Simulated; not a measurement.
Reactions of `C[CH2][In]([F])[SH]`.

Isolated molecules relaxed with PBE0-D4/def2-TZVP; ΔE leaves out vibrations. CCSD(T)/CBS adds triple-zeta CCSD(T) − MP2 to the extrapolated MP2 energy (def2 sets, frozen cores). This one scheme is used for every species. Double bonds are as drawn, so ΔE can hold a change between cis and trans. Functionals use def2-TZVPP. def2 core potentials past Kr. For Ge, In, W, Zr outer-core shells are correlated without core-valence functions, which leaves a few kJ/mol of doubt a bond. Scalar relativity is left out up to krypton. Each species was taken in one conformer, which may not be the lowest.

```json
{"reaction": "`C[CH2][In]([F])[SH]` + NH₃ → `C[CH2][In]([NH2])[SH]` + H–F", "CCSD(T)/CBS(def2) (kcal/mol)": "?"}
{"reaction": "`C[CH2][In]([F])[SH]` + `C[N](C)[Zr]([F])([F])[NH]C(C)(C)C` → `C[CH2][In]([SH])[N](C)C` + `CC(C)(C)[NH][Zr]([F])([F])[F]`", "CCSD(T)/CBS(def2) (kcal/mol)": "-11.4"}
{"reaction": "`C[CH2][In]([F])[SH]` + `O/C(F)=[CH]\\[GeH3]` → `C[CH2][In]([F])[F]` + `O/C(S)=[CH]\\[GeH3]`", "CCSD(T)/CBS(def2) (kcal/mol)": "2.5"}
{"reaction": "`C[CH2][In]([F])[SH]` + H–F → `C[CH2][In]([F])[F]` + H₂S", "CCSD(T)/CBS(def2) (kcal/mol)": "7.7"}
{"reaction": "`C[CH2][In]([F])[SH]` + ethane → `C[CH2][In]([F])[CH2]C` + H₂S", "CCSD(T)/CBS(def2) (kcal/mol)": "27.2"}
{"reaction": "`C[CH2][In]([F])[SH]` + silanol → `[F][In]([SH])[O][SiH3]` + ethane", "CCSD(T)/CBS(def2) (kcal/mol)": "?"}
{"reaction": "`C[CH2][In]([F])[SH]` + `C=C=CS` → `[F][In]([SH])[SH]` + `C=C=CCC`", "CCSD(T)/CBS(def2) (kcal/mol)": "?"}
{"reaction": "`C[CH2][In]([F])[SH]` + `[NH2][W]([NH2])(=[O])=[O]` → `C[CH2][In]([NH2])[SH]` + `[NH2][W](=[O])(=[O])[F]`", "CCSD(T)/CBS(def2) (kcal/mol)": "1.0"}
{"reaction": "`C[CH2][In]([F])[SH]` + `C=CCO[SiH3]` → `[F][In]([SH])[O][SiH3]` + `C=CCCC`", "CCSD(T)/CBS(def2) (kcal/mol)": "-25.3"}
{"reaction": "`C[CH2][In]([F])[SH]` + `NCF` → `[NH2][In]([F])[SH]` + `CCCF`", "CCSD(T)/CBS(def2) (kcal/mol)": "-7.5"}
```

Question: Fill in the missing values. (Best estimate.)

Answer: the program gave: `C[CH2][In]([F])[SH]` + NH₃ → `C[CH2][In]([NH2])[SH]` + H–F: +13.5 kcal/mol; `C[CH2][In]([F])[SH]` + silanol → `[F][In]([SH])[O][SiH3]` + ethane: -13.1 kcal/mol; `C[CH2][In]([F])[SH]` + `C=C=CS` → `[F][In]([SH])[SH]` + `C=C=CCC`: -28.2 kcal/mol.

Largest T1 diagnostic: 0.022, for `[NH2][W](=[O])(=[O])[F]`.

Wall times of runs on species here (2 to 27 atoms): PBE0-D4/def2-TZVPP single point (25 runs), 0.15 to 15 s each on 2 to 11 threads, plus one NVIDIA H100 GPU for 5 of the runs; PBE0-D4/def2-TZVP relaxation (25 runs), 0.6 s to 4.1 min each on 2 to 11 threads, plus one NVIDIA H100 GPU for 6 of the runs; CCSD(T)/def2-TZVPP single point (25 runs), 0.25 s to 9.9 min each on 2 to 11 threads, plus one NVIDIA H100 GPU for 7 of the runs; PBE0-D4/def2-TZVP vibrational analysis (19 runs), 1.2 s to 6.2 min each on 2 to 4 threads, plus one NVIDIA H100 GPU for one of the runs. They ran on various AMD EPYC, Arm Neoverse and Intel Xeon processors (where recorded). Some hosts and some GPUs were shared, so the times are rough. The program was a development build.
